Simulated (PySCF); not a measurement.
PySCF input file for SeF₃, SMILES [Se+](F)(F)F, charge +1, r2SCAN/def2-TZVPD. Coordinates come from a TPSSh-D3(BJ)/def2-SVP optimisation. The spin state was assumed, not searched. The isomer is the one that the SMILES or the coordinates give; other isomers of the formula were not compared.

```python
import numpy as np
from pyscf import gto, scf, dft, lo
from pyscf.data import radii
from pyscf.prop.polarizability import rks as pol

mol = gto.M(
    atom='''
    Se   -0.00000000   -0.00000000    0.36855588
    F     1.26721233   -0.73162538   -0.46410740
    F    -1.26721233   -0.73162537   -0.46410740
    F     0.00000001    1.46325076   -0.46410740
    ''',
    basis='def2-TZVPD',
    charge=1,
    spin=0,
    symmetry=True,
    max_memory=1600,
    verbose=4,
)
mf = dft.RKS(mol, xc='r2scan').density_fit(auxbasis='def2-universal-jkfit')
mf.grids.level = 4
mf.conv_tol = 1e-10
mf.max_cycle = 100
mf.kernel()
mf.analyze()

# [left out here: the lines that compute and print the populations, bond orders and multipoles]
```

Output:

```
PySCF version 2.14.0

[INPUT] verbose = 4
[INPUT] num. atoms = 4
[INPUT] num. electrons = 60
[INPUT] charge = 1
[INPUT] spin (= nelec alpha-beta = 2S) = 0
[INPUT] symmetry True subgroup None
[INPUT] Mole.unit = angstrom
[INPUT] Symbol           X                Y                Z      unit          X                Y                Z       unit  Magmom
[INPUT]  1 Se     0.000000000000   0.000000000000   0.368555880000 AA    0.000000000000   0.000000000000   0.696469674798 Bohr   0.0
[INPUT]  2 F      1.267212330000  -0.731625380000  -0.464107400000 AA    2.394684245372  -1.382571593981  -0.877035878384 Bohr   0.0
[INPUT]  3 F     -1.267212330000  -0.731625370000  -0.464107400000 AA   -2.394684245372  -1.382571575084  -0.877035878384 Bohr   0.0
[INPUT]  4 F      0.000000010000   1.463250760000  -0.464107400000 AA    0.000000018897   2.765143187962  -0.877035878384 Bohr   0.0

nuclear repulsion = 339.28059933317
point group symmetry = C3v, use subgroup Cs
symmetry origin: [2.78812051e-09 2.78812048e-09 3.71749404e-09]
symmetry axis x: [ 8.66025404e-01  5.00000000e-01 -3.08910373e-09]
symmetry axis y: [2.26138091e-09 2.26138082e-09 1.00000000e+00]
symmetry axis z: [ 5.00000000e-01 -8.66025404e-01  8.27722789e-10]
num. orbitals of irrep A' = 105
num. orbitals of irrep A" = 72
number of shells = 61
number of NR pGTOs = 277
number of NR cGTOs = 177
basis = def2-TZVPD
ecp = {}


******** <class 'pyscf.df.df_jk.DFSymAdaptedRKS'> ********
method = DFSymAdaptedRKS
initial guess = minao
damping factor = 0
level_shift factor = 0
DIIS = <class 'pyscf.scf.diis.CDIIS'>
diis_start_cycle = 1
diis_space = 8
diis_damp = 0
SCF conv_tol = 1e-10
SCF conv_tol_grad = None
SCF max_cycles = 100
direct_scf = False
XC library pyscf.dft.libxc version 7.1.2
    S. Lehtola, C. Steigemann, M. J. T. Oliveira, and M. A. L. Marques,  SoftwareX 7, 1–5 (2018)
XC functionals = r2scan
    J. W. Furness, A. D. Kaplan, J. Ning, J. P. Perdew, and J. Sun,  J. Phys. Chem. Lett. 11, 8208–8215 (2020)
[...]
MO #105 (A' #65), energy= 1.74705271616747 occ= 0
MO #106 (A" #41), energy= 1.96757020866939 occ= 0
MO #107 (A' #66), energy= 1.98178606940906 occ= 0
MO #108 (A" #42), energy= 1.98674115111712 occ= 0
MO #109 (A' #67), energy= 1.98674311582434 occ= 0
MO #110 (A' #68), energy= 1.99511357595335 occ= 0
MO #111 (A" #43), energy= 1.99511742677259 occ= 0
MO #112 (A" #44), energy= 2.14024987364545 occ= 0
MO #113 (A' #69), energy= 2.14025120394713 occ= 0
MO #114 (A" #45), energy= 2.14649775343725 occ= 0
MO #115 (A' #70), energy= 2.21843280330278 occ= 0
MO #116 (A' #71), energy= 2.31613982778032 occ= 0
MO #117 (A" #46), energy= 2.31614414249368 occ= 0
MO #118 (A' #72), energy= 2.53246301939777 occ= 0
MO #119 (A" #47), energy= 2.73664250570329 occ= 0
MO #120 (A' #73), energy= 2.73664517472579 occ= 0
MO #121 (A' #74), energy= 3.01530108346371 occ= 0
MO #122 (A" #48), energy= 3.01530441021845 occ= 0
MO #123 (A' #75), energy= 3.04759250274632 occ= 0
MO #124 (A" #49), energy= 3.16541906603171 occ= 0
MO #125 (A" #50), energy= 3.2039131338001 occ= 0
MO #126 (A' #76), energy= 3.20391449740844 occ= 0
MO #127 (A' #77), energy= 3.38787581415512 occ= 0
MO #128 (A' #78), energy= 3.45804333551649 occ= 0
MO #129 (A" #51), energy= 3.45804445223203 occ= 0
MO #130 (A' #79), energy= 3.46937725128122 occ= 0
MO #131 (A" #52), energy= 3.46937913804423 occ= 0
MO #132 (A' #80), energy= 3.53744299429655 occ= 0
MO #133 (A' #81), energy= 3.83917412671558 occ= 0
MO #134 (A" #53), energy= 3.85416742159429 occ= 0
MO #135 (A' #82), energy= 3.85417196608324 occ= 0
MO #136 (A" #54), energy= 4.29612415647139 occ= 0
MO #137 (A' #83), energy= 4.29612487174008 occ= 0
MO #138 (A' #84), energy= 6.17703793329479 occ= 0
MO #139 (A" #55), energy= 6.62608215645478 occ= 0
MO #140 (A' #85), energy= 6.62608284628586 occ= 0
MO #141 (A" #56), energy= 6.64493306049286 occ= 0
MO #142 (A" #57), energy= 6.65062784121075 occ= 0
MO #143 (A" #58), energy= 6.65206773176346 occ= 0
MO #144 (A' #86), energy= 6.65208280020627 occ= 0
MO #145 (A" #59), energy= 6.65281100999472 occ= 0
MO #146 (A' #87), energy= 6.65283138259074 occ= 0
MO #147 (A' #88), energy= 6.6552992059959 occ= 0
MO #148 (A" #60), energy= 6.67037960709673 occ= 0
MO #149 (A' #89), energy= 6.67038659823715 occ= 0
MO #150 (A' #90), energy= 6.69076672518048 occ= 0
MO #151 (A' #91), energy= 6.74307870618074 occ= 0
MO #152 (A" #61), energy= 6.74308077924877 occ= 0
MO #153 (A" #62), energy= 6.7823417220025 occ= 0
MO #154 (A' #92), energy= 6.79974505484581 occ= 0
MO #155 (A' #93), energy= 6.8503789846338 occ= 0
MO #156 (A" #63), energy= 6.85037906447302 occ= 0
MO #157 (A' #94), energy= 6.94284160408372 occ= 0
MO #158 (A" #64), energy= 6.94284467632816 occ= 0
MO #159 (A' #95), energy= 7.14707437369822 occ= 0
MO #160 (A" #65), energy= 8.20452828844046 occ= 0
MO #161 (A' #96), energy= 8.21152857083652 occ= 0
MO #162 (A" #66), energy= 8.21454986672807 occ= 0
MO #163 (A' #97), energy= 8.21455812186797 occ= 0
MO #164 (A' #98), energy= 8.22711745023735 occ= 0
MO #165 (A" #67), energy= 8.22714186781877 occ= 0
MO #166 (A" #68), energy= 8.28138294973833 occ= 0
MO #167 (A" #69), energy= 8.29307680265969 occ= 0
MO #168 (A' #99), energy= 8.2930796148033 occ= 0
MO #169 (A' #100), energy= 8.41031718277036 occ= 0
MO #170 (A" #70), energy= 8.49163746822659 occ= 0
MO #171 (A' #101), energy= 8.49163892298305 occ= 0
MO #172 (A' #102), energy= 8.83591747233429 occ= 0
MO #173 (A" #71), energy= 8.89760260050792 occ= 0
MO #174 (A' #103), energy= 8.89761495840136 occ= 0
MO #175 (A' #104), energy= 56.7466934363365 occ= 0
MO #176 (A' #105), energy= 56.8853433315278 occ= 0
MO #177 (A" #72), energy= 56.8853433885172 occ= 0
 ** Mulliken pop on meta-lowdin orthogonal AOs  **
 ** Mulliken pop  **
pop of  0 Se 1s           1.99997
pop of  0 Se 2s           1.99963
pop of  0 Se 3s           1.99884
pop of  0 Se 4s           1.73800
pop of  0 Se 5s           0.01022
pop of  0 Se 6s           0.00113
pop of  0 Se 7s           0.00128
pop of  0 Se 2px          1.99998
pop of  0 Se 2py          1.99998
pop of  0 Se 2pz          1.99998
pop of  0 Se 3px          1.99980
pop of  0 Se 3py          1.99980
pop of  0 Se 3pz          1.99983
pop of  0 Se 4px          0.58876
pop of  0 Se 4py          0.58876
pop of  0 Se 4pz          0.97126
pop of  0 Se 5px          0.01662
pop of  0 Se 5py          0.01662
pop of  0 Se 5pz          0.01985
pop of  0 Se 6px          0.00589
pop of  0 Se 6py          0.00589
pop of  0 Se 6pz          0.00209
pop of  0 Se 7px          0.00012
pop of  0 Se 7py          0.00012
pop of  0 Se 7pz          0.00022
pop of  0 Se 3dxy         1.99988
pop of  0 Se 3dyz         1.99987
pop of  0 Se 3dz^2        1.99991
pop of  0 Se 3dxz         1.99987
pop of  0 Se 3dx2-y2      1.99988
pop of  0 Se 4dxy         0.01310
pop of  0 Se 4dyz         0.00978
pop of  0 Se 4dz^2        0.01361
pop of  0 Se 4dxz         0.00978
pop of  0 Se 4dx2-y2      0.01310
pop of  0 Se 5dxy         0.00253
pop of  0 Se 5dyz         0.00113
pop of  0 Se 5dz^2        0.00148
pop of  0 Se 5dxz         0.00113
pop of  0 Se 5dx2-y2      0.00253
pop of  0 Se 6dxy         0.00065
pop of  0 Se 6dyz         0.00089
pop of  0 Se 6dz^2        0.00031
pop of  0 Se 6dxz         0.00089
pop of  0 Se 6dx2-y2      0.00065
pop of  0 Se 7dxy         0.00007
pop of  0 Se 7dyz         0.00014
pop of  0 Se 7dz^2        0.00004
pop of  0 Se 7dxz         0.00014
pop of  0 Se 7dx2-y2      0.00007
pop of  0 Se 4f-3         0.00189
pop of  0 Se 4f-2         0.00135
pop of  0 Se 4f-1         0.00222
pop of  0 Se 4f+0         0.00124
pop of  0 Se 4f+1         0.00222
pop of  0 Se 4f+2         0.00135
pop of  0 Se 4f+3         0.00343
pop of  1 F 1s            1.99996
pop of  1 F 2s            1.91269
pop of  1 F 3s            0.00329
pop of  1 F 4s            0.00109
pop of  1 F 5s            0.00050
pop of  1 F 6s            0.00025
pop of  1 F 2px           1.70635
pop of  1 F 2py           1.83234
pop of  1 F 2pz           1.82331
pop of  1 F 3px           0.00210
pop of  1 F 3py           0.00234
pop of  1 F 3pz           0.00258
pop of  1 F 4px           0.00138
pop of  1 F 4py           0.00146
pop of  1 F 4pz           0.00166
pop of  1 F 5px           0.00046
pop of  1 F 5py           0.00068
pop of  1 F 5pz           0.00081
pop of  1 F 3dxy          0.00357
pop of  1 F 3dyz          0.00203
pop of  1 F 3dz^2         0.00230
pop of  1 F 3dxz          0.00389
pop of  1 F 3dx2-y2       0.00307
pop of  1 F 4dxy          0.00145
pop of  1 F 4dyz          0.00092
pop of  1 F 4dz^2         0.00105
pop of  1 F 4dxz          0.00162
pop of  1 F 4dx2-y2       0.00127
pop of  1 F 5dxy          0.00040
pop of  1 F 5dyz          0.00032
pop of  1 F 5dz^2         0.00034
pop of  1 F 5dxz          0.00051
pop of  1 F 5dx2-y2       0.00034
pop of  1 F 4f-3          0.00008
pop of  1 F 4f-2          0.00010
pop of  1 F 4f-1          0.00002
pop of  1 F 4f+0          0.00005
pop of  1 F 4f+1          0.00006
pop of  1 F 4f+2          0.00007
pop of  1 F 4f+3          0.00005
pop of  2 F 1s            1.99996
pop of  2 F 2s            1.91269
pop of  2 F 3s            0.00329
pop of  2 F 4s            0.00109
pop of  2 F 5s            0.00050
pop of  2 F 6s            0.00025
pop of  2 F 2px           1.70635
pop of  2 F 2py           1.83234
pop of  2 F 2pz           1.82331
pop of  2 F 3px           0.00210
pop of  2 F 3py           0.00234
pop of  2 F 3pz           0.00258
pop of  2 F 4px           0.00138
pop of  2 F 4py           0.00146
pop of  2 F 4pz           0.00166
pop of  2 F 5px           0.00046
pop of  2 F 5py           0.00068
pop of  2 F 5pz           0.00081
pop of  2 F 3dxy          0.00357
pop of  2 F 3dyz          0.00203
pop of  2 F 3dz^2         0.00230
pop of  2 F 3dxz          0.00389
pop of  2 F 3dx2-y2       0.00307
pop of  2 F 4dxy          0.00145
pop of  2 F 4dyz          0.00092
pop of  2 F 4dz^2         0.00105
pop of  2 F 4dxz          0.00162
pop of  2 F 4dx2-y2       0.00127
pop of  2 F 5dxy          0.00040
pop of  2 F 5dyz          0.00032
pop of  2 F 5dz^2         0.00034
pop of  2 F 5dxz          0.00051
pop of  2 F 5dx2-y2       0.00034
pop of  2 F 4f-3          0.00008
pop of  2 F 4f-2          0.00010
pop of  2 F 4f-1          0.00002
pop of  2 F 4f+0          0.00005
pop of  2 F 4f+1          0.00006
pop of  2 F 4f+2          0.00007
pop of  2 F 4f+3          0.00005
pop of  3 F 1s            1.99996
pop of  3 F 2s            1.91269
pop of  3 F 3s            0.00329
pop of  3 F 4s            0.00109
pop of  3 F 5s            0.00050
pop of  3 F 6s            0.00025
pop of  3 F 2px           1.89533
pop of  3 F 2py           1.64336
pop of  3 F 2pz           1.82331
pop of  3 F 3px           0.00247
pop of  3 F 3py           0.00198
pop of  3 F 3pz           0.00258
pop of  3 F 4px           0.00151
pop of  3 F 4py           0.00133
pop of  3 F 4pz           0.00166
pop of  3 F 5px           0.00079
pop of  3 F 5py           0.00035
pop of  3 F 5pz           0.00081
pop of  3 F 3dxy          0.00281
pop of  3 F 3dyz          0.00482
pop of  3 F 3dz^2         0.00230
pop of  3 F 3dxz          0.00110
pop of  3 F 3dx2-y2       0.00382
pop of  3 F 4dxy          0.00117
pop of  3 F 4dyz          0.00197
pop of  3 F 4dz^2         0.00105
pop of  3 F 4dxz          0.00057
pop of  3 F 4dx2-y2       0.00154
pop of  3 F 5dxy          0.00031
pop of  3 F 5dyz          0.00061
pop of  3 F 5dz^2         0.00034
pop of  3 F 5dxz          0.00023
pop of  3 F 5dx2-y2       0.00043
pop of  3 F 4f-3          0.00008
pop of  3 F 4f-2          0.00005
pop of  3 F 4f-1          0.00008
pop of  3 F 4f+0          0.00005
pop of  3 F 4f+1          0.00000
pop of  3 F 4f+2          0.00012
pop of  3 F 4f+3          0.00005
 [note: PySCF takes these on meta-Lowdin orbitals]
 ** Mulliken atomic charges  **
charge of    0Se =      1.95026
charge of    1F =     -0.31675
charge of    2F =     -0.31675
charge of    3F =     -0.31675

WARN: System has nonzero charge 1; the dipole moment is origin-dependent.
Location of origin: [0. 0. 0.]

Dipole moment(X, Y, Z, Debye): -0.00000, -0.00000,  2.33202
Mulliken charges [ 1.4705 -0.1568 -0.1568 -0.1568] spin [0. 0. 0. 0.]
lowdin charges [ 1.6588 -0.2196 -0.2196 -0.2196] spin [0. 0. 0. 0.]
meta_lowdin charges [ 1.9503 -0.3168 -0.3168 -0.3168] spin [0. 0. 0. 0.]
IAO charges [ 2.0268 -0.3423 -0.3423 -0.3423] spin [0. 0. 0. 0.]
bond order Se1-F2: Mayer 1.086, Wiberg (Lowdin) 1.905
bond order Se1-F3: Mayer 1.086, Wiberg (Lowdin) 1.905
bond order F2-F3: Mayer 0.039, Wiberg (Lowdin) 0.294
bond order Se1-F4: Mayer 1.086, Wiberg (Lowdin) 1.905
bond order F2-F4: Mayer 0.039, Wiberg (Lowdin) 0.294
bond order F3-F4: Mayer 0.039, Wiberg (Lowdin) 0.294
dipole / D [-0.    -0.     2.332] traceless quadrupole (Buckingham) / D A [[-0.3925  0.      0.    ]
 [ 0.     -0.3925  0.    ]
 [ 0.      0.      0.785 ]]
ESP charges [ 1.1441 -0.048  -0.048  -0.0481]
Isotropic polarizability 25.0065301569
Polarizability anisotropy 5.52025738989
```

Self-consistency was reached.

Cost: about 70 core-seconds (a rough figure).
